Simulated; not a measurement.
The numbers below are computed, except where a source is named.
Isoelectronic series with 11 electrons, each ion in its NIST ground configuration. Level of theory: scalar-relativistic Kohn-Sham, PBEsol, spin-polarised, spherical densities, point nucleus; open shells are filled with parallel spins first (spin-orbit coupling, left out, can overturn this in heavy ions) (a radial shooting solver on a logarithmic mesh with Libxc functionals). Total energies (hartree) and orbital eigenvalues (hartree) (* marks an orbital that is empty in some or all of the ions):

ion	configuration	E (hartree)	3s down*	3s up	2p down
S5+	[Ne] 3s1	-391.53208	-2.86810	-3.00516	-8.67295
Sc10+	[Ne] 3s1	-725.64546	-8.60938	-8.82172	-22.71283
Fe15+	[Ne] 3s1	-1165.44662	-17.21221	-17.49863	-43.09579
Ga20+	[Ne] 3s1	-1712.57955	-28.70490	-29.06513	-69.85527
Kr25+	[Ne] 3s1	-2369.15396	-43.13964	-43.57370	-103.0506
Nb30+	[Ne] 3s1	-3137.77063	-60.58626	-61.09436	-142.7590
Pd35+	[Ne] 3s1	-4021.57088	-81.13228	-81.71472	-189.0742
Sb40+	[Ne] 3s1	-5024.30481	-104.8846	-105.5417	-242.1053
Ba45+	[Ne] 3s1	-6150.4209	-131.9720	-132.7043	-301.9777
Pm50+	[Ne] 3s1	-7405.1830	-162.5492	-163.3571	-368.8331
Dy55+	[Ne] 3s1	-8794.8241	-196.8015	-197.6856	-442.8301
Lu60+	[Ne] 3s1	-10326.7498	-234.9515	-235.9124	-524.1446
Os65+	[Ne] 3s1	-12009.8138	-277.2681	-278.3063	-612.9713
Tl70+	[Ne] 3s1	-13854.6950	-324.0784	-325.1945	-709.5237
Rn75+	[Ne] 3s1	-15874.4293	-375.7850	-376.9798	-814.0358
Pa80+	[Ne] 3s1	-18085.1791	-432.8910	-434.1650	-926.7624

Time and hardware: 16 timed runs behind this took 0.11 to 0.14 s of wall time each (median 0.11 s), on one thread of Intel Xeon Platinum 8488C. The hosts were shared with other jobs, which can slow a run.
